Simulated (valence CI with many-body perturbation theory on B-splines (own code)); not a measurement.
## Energy levels of Rn IV

Computed by relativistic CI+MBPT: five valence electrons over a frozen Dirac-Fock core [Xe] 4f14 5d10, radial functions for each j: 11 s, 11 p, 10 d, 8 f, 5 g, 2 h, with the one-electron correlation potential Σ1 (screened to all orders), the two-electron term Σ2, the three-electron term Σ3, Breit, model QED; selected single and double excitations, second order for the rest, scaled by the run's own slope (own B-spline code, finite nucleus).

No measured spectrum was set against this ion. As an estimate, levels hold to about 250 cm⁻¹ or 0.2 % of their energy and the worst to 1 %, as in measured heavy ions of charge 2 to 7; those with d or f electrons hold less well. Among the levels kept, up to 2600 cm⁻¹ of a level comes from second order outside the variational space, and about a tenth of that is noise between levels of different J, which matters for small intervals.

Levels 46 to 90 of 177, with energies above the lowest level, (6s^2 6p1/2^2 6p3/2) J=3/2. "Leading %" is the weight of the configuration and term that name the level; weights of strongly mixed levels are sums over their largest components and can fall short. In the jj column 3d3/2^4 stands for four electrons in 3d with j = 3/2. Lifetimes count E1, E2, E3, M1 and M2 decay at the calculated energies, and are blank where another channel may lead or the interval is too uncertain; long ones can be off by a factor of two.

```csv
No.,Configuration,Term,J,E (cm⁻¹),Leading %,Lifetime,Leading jj,g
46,6s.6p4,2P,3/2,191833,46,77.3 ps,6s 6p1/2 6p3/2^3 (45 %),1.207
47,6s2.6p2.6d,2P,1/2,192973,34,91.4 ps,6s^2 6p3/2^2 6d3/2 (25 %),1.263
48,5f.6s2.6p2,4G°,11/2,194556,53,6.55 ns,5f7/2 6s^2 6p1/2 6p3/2 (90 %),1.192
49,6s2.6p2.7p,2F°,5/2,195090,36,1.70 ns,6s^2 6p1/2 6p3/2 7p1/2 (92 %),1.130
50,6s2.6p2.6d,2F,7/2,195873,46,2.61 ns,6s^2 6p3/2^2 6d5/2 (94 %),1.258
51,5f.6s2.6p2,2F°,7/2,195991,53,5.20 ns,5f7/2 6s^2 6p1/2 6p3/2 (77 %),1.165
52,5f.6s2.6p2,2F°,5/2,196479,34,3.55 ns,5f5/2 6s^2 6p1/2 6p3/2 (80 %),1.080
53,6s2.6p2.7p,4S°,3/2,197490,20,2.00 ns,6s^2 6p1/2 6p3/2 7p1/2 (37 %),1.219
54,6s2.6p2.6d,2G,9/2,197550,48,35.4 μs,6s^2 6p3/2^2 6d5/2 (92 %),1.221
55,6s2.6p2.6d,2P,1/2,198358,44,619 ps,6s^2 6p3/2^2 6d5/2 (74 %),1.338
56,5f.6s2.6p2,4D°,3/2,199160,27,2.24 ns,6s^2 6p1/2 6p3/2 7p1/2 (41 %),1.251
57,5f.6s2.6p2,4D°,1/2,199924,40,2.35 ns,5f5/2 6s^2 6p1/2 6p3/2 (62 %),0.689
58,6s2.6p2.7p,4D°,5/2,200108,47,995 ps,6s^2 6p1/2 6p3/2 7p3/2 (87 %),1.389
59,6s2.6p2.7p,4P°,3/2,201136,25,2.01 ns,6s^2 6p1/2 6p3/2 7p3/2 (47 %),1.203
60,5f.6s2.6p2,2G°,7/2,201153,35,5.19 ns,5f5/2 6s^2 6p1/2 6p3/2 (53 %),1.070
61,5f.6s2.6p2,2G°,9/2,201526,48,9.45 ns,5f7/2 6s^2 6p1/2 6p3/2 (55 %),1.028
62,6s2.6p2.7p,4P°,1/2,201733,35,1.19 ns,6s^2 6p1/2 6p3/2 7p3/2 (65 %),1.429
63,6s2.6p2.7s,4P,5/2,202099,49,365 ps,6s^2 6p3/2^2 7s (86 %),1.403
64,6s2.6p2.7s,2P,3/2,202874,26,158 ps,6s^2 6p3/2^2 7s (55 %),1.263
65,5f.6s2.6p2,2F°,5/2,203575,58,4.84 ns,5f7/2 6s^2 6p1/2 6p3/2 (82 %),0.966
66,6s2.6p2.6d,2F,7/2,203690,57,71.0 ps,6s^2 6p3/2^2 6d3/2 (86 %),1.087
67,6s2.6p2.6d,2D,5/2,204043,21,53.7 ps,6s^2 6p3/2^2 6d3/2 (67 %),1.182
68,6s2.6p2.8s,4P,1/2,204362,50,305 ps,6s^2 6p1/2^2 8s (93 %),2.021
69,5f.6s2.6p2,2D°,3/2,204789,43,1.46 ns,5f7/2 6s^2 6p1/2 6p3/2 (37 %),1.006
70,6s2.6p2.7p,2F°,7/2,205636,43,1.01 ns,6s^2 6p1/2 6p3/2 7p3/2 (81 %),1.240
71,6s2.6p2.7p,2P°,3/2,206072,49,998 ps,6s^2 6p1/2 6p3/2 7p3/2 (86 %),1.303
72,6s.6p4,2P,1/2,206713,26,42.3 ps,6s^2 6p3/2^2 6d3/2 (54 %),1.615
73,6s2.6p2.7d,4F,3/2,206755,24,143 ps,6s^2 6p1/2^2 7d3/2 (66 %),0.882
74,6s2.6p2.6d,2D,3/2,207339,15,70.9 ps,6s^2 6p3/2^2 6d3/2 (28 %),1.013
75,6s2.6p2.7p,2D°,5/2,207772,52,941 ps,6s^2 6p1/2 6p3/2 7p3/2 (86 %),1.181
76,6s2.6p2.7d,2D,5/2,209343,25,329 ps,6s^2 6p1/2^2 7d5/2 (93 %),1.204
77,6s2.6p2.7p,2P°,1/2,210912,76,1.32 ns,6s^2 6p1/2 6p3/2 7p3/2 (87 %),0.734
78,6s2.6p2.6d,2D,5/2,213926,71,659 ps,6s^2 6p3/2^2 6d5/2 (82 %),1.211
79,6s2.6p2.6d,2D,3/2,216707,39,61.8 ps,6s^2 6p3/2^2 6d3/2 (51 %),1.003
80,6s2.6p2.8p,4D°,1/2,217321,40,4.46 ns,6s^2 6p1/2^2 8p1/2 (90 %),0.671
81,6s2.6p2.6f,4G°,5/2,218545,33,712 ps,6s^2 6p1/2^2 6f5/2 (91 %),0.856
82,6s2.6p2.7s,2S,1/2,219051,68,296 ps,6s^2 6p3/2^2 7s (87 %),1.973
83,6s2.6p2.6f,2F°,7/2,219198,26,719 ps,6s^2 6p1/2^2 6f7/2 (92 %),1.145
84,6s2.6p2.6d,2D,3/2,219922,51,60.4 ps,6s^2 6p3/2^2 6d5/2 (51 %),1.017
85,6s2.6p2.6d,2D,5/2,221250,54,57.3 ps,6s^2 6p3/2^2 6d5/2 (79 %),1.156
86,6s2.6p2.8p,2P°,3/2,222038,25,2.81 ns,6s^2 6p1/2^2 8p3/2 (94 %),1.337
87,5f.6s2.6p2,4F°,9/2,227671,42,8.32 ns,5f7/2 6s^2 6p3/2^2 (92 %),1.214
88,5f.6s2.6p2,2F°,7/2,229678,31,5.70 ns,5f5/2 6s^2 6p3/2^2 (54 %),1.175
89,5f.6s2.6p2,2F°,5/2,230038,40,5.04 ns,5f5/2 6s^2 6p3/2^2 (93 %),0.993
90,5f.6s2.6p2,2H°,11/2,230274,52,7.53 ns,5f7/2 6s^2 6p3/2^2 (88 %),1.173
```

Where two levels of one J and parity lie close, their mixing, g and order are uncertain.

Cost: the run behind this took 11 min of wall time on one thread of Intel Xeon at 2.3 GHz. The host was shared, so the time is rough.
